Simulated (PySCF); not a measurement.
Input for PySCF, for a molecule with one Si–H bond (to the last H atom listed) stretched far beyond its normal length. The restricted Hartree–Fock reference keeps the electrons of this nearly broken bond paired, so its charges and orbital levels aren't those of the molecule at rest:
```python
from pyscf import gto, scf, mcscf, mp
import numpy

mol = gto.Mole()
mol.atom = '''
    Si    3.317651   -0.367196   -0.123160
    F     3.743806   -1.232489   -1.410673
    C     1.471582   -0.230129   -0.169640
    C     0.265028   -0.139332   -0.196824
    Si   -1.578603    0.007504   -0.223327
    Cl   -2.300911   -0.839952    1.461091
    Cl   -2.052603    1.970011   -0.260255
    H     3.936358    0.935868   -0.306165
    H     3.748239   -1.143776    1.028270
    H    -2.915013   -1.590293   -3.024910
'''
mol.basis = 'sto-3g'
mol.charge = 0
mol.spin = 0
mol.verbose = 3
mol.build()

mf = scf.RHF(mol)
mf.kernel()
mc = mcscf.CASSCF(mf, 6, 4)
mc.fix_spin_(ss=0.0)
noons, natorbs = mcscf.addons.make_natural_orbitals(mp.MP2(mf).run())
mc.kernel(natorbs)
occ = numpy.linalg.eigvalsh(mc.fcisolver.make_rdm1(mc.ci, mc.ncas, mc.nelecas))[::-1]
ss = mc.fcisolver.spin_square(mc.ci, mc.ncas, mc.nelecas)[0]
print('natural occupations', occ.round(4), ' <S^2>', round(ss, 4))
```

Q: What does this run give for the SCF-reference Mulliken (on the basis functions themselves) charges in atom order, SCF-reference HOMO-LUMO gap, total energy, SCF-reference HOMO energy?

A: 
```
Item                                                                                                                                                                              Value
--------------------------------------------------------------------------------  -----------------------------------------------------------------------------------------------------
SCF-reference Mulliken (on the basis functions themselves) charges in atom order  Si1 0.93, F2 -0.33, C3 -0.25, C4 -0.26, Si5 0.89, Cl6 -0.34, Cl7 -0.34, H8 -0.14, H9 -0.14, H10 -0.02
SCF-reference HOMO-LUMO gap                                                                                                                                                     5.19 eV
total energy                                                                                                                                                              -1654.9258 Eh
SCF-reference HOMO energy                                                                                                                                                      -5.16 eV
```
